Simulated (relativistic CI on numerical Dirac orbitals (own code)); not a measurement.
Electric-dipole transitions in Cn³⁴⁺

Calculated at this level of theory: Dirac-Coulomb-Breit CI, separate exchange-only KLI orbitals for each configuration, a model potential for QED, unscaled Slater integrals (own radial code, finite nucleus).

Configuration list (outside the closed core [Kr] 4d10 4f14): 5s²5p⁶5d¹⁰, 5s²5p⁶5d⁹5f, 5s²5p⁶5d⁹6s, 5s²5p⁶5d⁹5g, 5s²5p⁵5d¹⁰5f, 5s²5p⁶5d⁹6p, 5s²5p⁵5d¹⁰5g, 5s5p⁶5d¹⁰5f, 5s²5p⁶5d⁹6d. Double excitations out of closed p, d and f shells are left out; levels of such configurations are missing from the list, as are those of other unlisted configurations, and high levels can miss mixing partners.

```
λ vac (nm)                  Lower                   Upper   A (s⁻¹)  log gf  S velocity/length
    2.9635  5s²5p⁶5d⁹5f ³D°2 [19]   5s²5p⁵5d¹⁰5f ³D3 [94]  4.12e+12    0.58               0.86
    2.9754  5s²5p⁶5d⁹5f ³H°4 [16]   5s²5p⁵5d¹⁰5f ³G3 [92]  6.29e+12    0.77               0.99
    2.9754  5s²5p⁶5d⁹5f ³H°5 [20]   5s²5p⁵5d¹⁰5f ³G4 [95]  6.05e+12    0.86               0.98
    3.2238     5s²5p⁶5d¹⁰ ¹S0 [1]   5s²5p⁶5d⁹6p ¹P°1 [32]  2.41e+12    0.05               0.91
    3.7647     5s²5p⁶5d¹⁰ ¹S0 [1]   5s²5p⁶5d⁹6p ³D°1 [29]  3.24e+12    0.31               0.77
    4.4954     5s²5p⁶5d¹⁰ ¹S0 [1]   5s²5p⁶5d⁹5f ¹P°1 [25]  1.14e+13    1.01               0.65
    4.7622   5s²5p⁶5d⁹5f ³H°5 [4]    5s²5p⁶5d⁹6d ³G4 [61]  5.71e+11    0.24               0.92
    5.2387   5s²5p⁶5d⁹5f ³P°0 [2]    5s²5p⁶5d⁹5g ³D1 [51]  1.33e+12    0.22               0.78
    5.2863   5s²5p⁶5d⁹5f ³P°1 [3]    5s²5p⁶5d⁹5g ³F2 [53]  8.70e+11    0.26               0.82
    5.3003   5s²5p⁶5d⁹5f ³P°1 [3]    5s²5p⁶5d⁹5g ³D1 [51]  1.79e+12    0.35               0.80
    5.3720   5s²5p⁶5d⁹5f ³D°2 [5]    5s²5p⁶5d⁹5g ³F2 [53]  1.23e+12    0.42               0.81
    5.3850   5s²5p⁶5d⁹5f ³D°2 [5]    5s²5p⁶5d⁹5g ³G3 [52]  9.69e+11    0.47               0.86
    5.4387   5s²5p⁶5d⁹5f ³F°3 [6]    5s²5p⁶5d⁹5g ³G3 [52]  1.15e+12    0.55               0.82
    5.4503   5s²5p⁶5d⁹5f ³G°4 [7]    5s²5p⁶5d⁹5g ³G3 [52]  6.73e+11    0.32               0.87
    5.4514   5s²5p⁶5d⁹5f ¹D°2 [9]   5s²5p⁵5d¹⁰5f ¹D2 [57]  1.13e+12    0.40               0.81
    5.4570   5s²5p⁶5d⁹5f ¹D°2 [9]   5s²5p⁵5d¹⁰5f ³D3 [56]  1.40e+12    0.64               0.80
    5.4583   5s²5p⁶5d⁹5f ³F°3 [6]    5s²5p⁶5d⁹5g ³G4 [50]  9.07e+11    0.56               0.91
    5.4700   5s²5p⁶5d⁹5f ³G°4 [7]    5s²5p⁶5d⁹5g ³G4 [50]  6.30e+11    0.41               0.82
    5.5021   5s²5p⁶5d⁹5f ³H°6 [8]    5s²5p⁶5d⁹5g ³G5 [54]  6.73e+11    0.53               0.92
    5.5324   5s²5p⁶5d⁹5f ³G°4 [7]    5s²5p⁶5d⁹5g ¹H5 [47]  1.17e+12    0.77               0.96
    5.5346  5s²5p⁶5d⁹5f ³H°4 [16]    5s²5p⁶5d⁹5g ³I5 [60]  1.52e+12    0.89               0.98
    5.5425  5s²5p⁶5d⁹5f ³F°4 [10]   5s²5p⁵5d¹⁰5f ³F4 [55]  1.04e+12    0.63               0.81
    5.5452  5s²5p⁶5d⁹5f ³G°3 [18]    5s²5p⁶5d⁹5g ³H4 [67]  1.00e+12    0.62               0.94
    5.5459   5s²5p⁶5d⁹5f ³H°5 [4]    5s²5p⁶5d⁹5g ³I6 [45]  1.48e+12    0.95               1.00
    5.5812  5s²5p⁶5d⁹5f ³G°5 [11]   5s²5p⁵5d¹⁰5f ³F4 [55]  7.77e+11    0.51               0.89
    5.5958  5s²5p⁶5d⁹5f ³D°3 [12]   5s²5p⁵5d¹⁰5f ³D3 [56]  1.12e+12    0.57               0.84
    5.6057  5s²5p⁶5d⁹5f ³D°3 [12]   5s²5p⁵5d¹⁰5f ³F4 [55]  9.59e+11    0.61               0.85
    5.6065  5s²5p⁶5d⁹5f ³F°4 [10]    5s²5p⁶5d⁹5g ³G5 [54]  9.72e+11    0.70               0.87
    5.6461  5s²5p⁶5d⁹5f ³G°5 [11]    5s²5p⁶5d⁹5g ³G5 [54]  6.23e+11    0.52               0.82
    5.7028   5s²5p⁶5d⁹5g ³I6 [45]  5s²5p⁵5d¹⁰5g ³H°5 [87]  1.48e+12    0.90               0.77
    5.7060   5s²5p⁶5d⁹5g ³I7 [44]  5s²5p⁵5d¹⁰5g ³H°6 [86]  1.46e+12    0.97               0.76
    5.7298  5s²5p⁶5d⁹5f ³G°4 [22]    5s²5p⁶5d⁹5g ³H5 [68]  1.38e+12    0.87               0.93
    5.7378   5s²5p⁶5d⁹5f ³H°6 [8]    5s²5p⁶5d⁹5g ³I7 [44]  1.40e+12    1.02               1.00
    5.7496  5s²5p⁶5d⁹5f ³G°5 [11]    5s²5p⁶5d⁹5g ³H6 [48]  1.29e+12    0.92               0.96
    5.7498  5s²5p⁶5d⁹5f ³F°3 [21]    5s²5p⁶5d⁹5g ³G4 [66]  9.88e+11    0.64               0.90
    5.7511  5s²5p⁶5d⁹5f ³H°5 [20]    5s²5p⁶5d⁹5g ³I6 [63]  1.43e+12    0.96               0.97
    5.7643  5s²5p⁶5d⁹5f ³D°1 [13]   5s²5p⁵5d¹⁰5f ¹D2 [57]  1.08e+12    0.43               0.90
    5.7786   5s²5p⁶5d⁹5f ³H°5 [4]   5s²5p⁵5d¹⁰5f ³G4 [37]  9.67e+11    0.64               0.96
    5.8547   5s²5p⁶5d⁹5f ³H°6 [8]   5s²5p⁵5d¹⁰5f ³G5 [42]  6.86e+11    0.59               1.00
    7.1574  5s²5p⁶5d⁹6p ³F°2 [28]    5s²5p⁶5d⁹6d ³G3 [76]  1.04e+12    0.75               1.01
    7.1842  5s²5p⁶5d⁹6p ³F°3 [27]    5s²5p⁶5d⁹6d ³G4 [61]  1.03e+12    0.85               1.02
    8.4395   5s²5p⁶5d⁹6s ³D3 [14]   5s²5p⁶5d⁹6p ³F°4 [30]  6.22e+11    0.78               1.00
    8.4499   5s²5p⁶5d⁹6s ³D2 [24]   5s²5p⁶5d⁹6p ³F°3 [41]  6.17e+11    0.66               1.01
    13.106  5s²5p⁶5d⁹6p ³F°4 [30]    5s²5p⁶5d⁹6d ³G5 [71]  2.80e+11    0.90               0.99
    13.114  5s²5p⁶5d⁹6p ³F°3 [41]    5s²5p⁶5d⁹6d ³G4 [81]  2.80e+11    0.81               0.99
```

Terms are leading LS components. Brackets give the number of a level in order of energy, since labels repeat. The list gives strong lines, with weight on those to low levels. Levels whose partners in the same complex of configurations lie outside the list can be far off, and so can their lines. Rates are taken at the computed energies, electric ones in the length gauge. A velocity-to-length ratio far from 1 marks an uncertain rate.

At this charge energies of transitions that change n are usually good to better than 1 %, and those within a shell (Δn = 0) to a few per cent.

LS names give the leading component of a level, which can be under half, so a name can repeat, a term be missing and a line seem to break the LS rules.

The calculation behind this took 1.3 s of wall time on one thread of Arm Neoverse N1. The host was shared, so the time is rough.
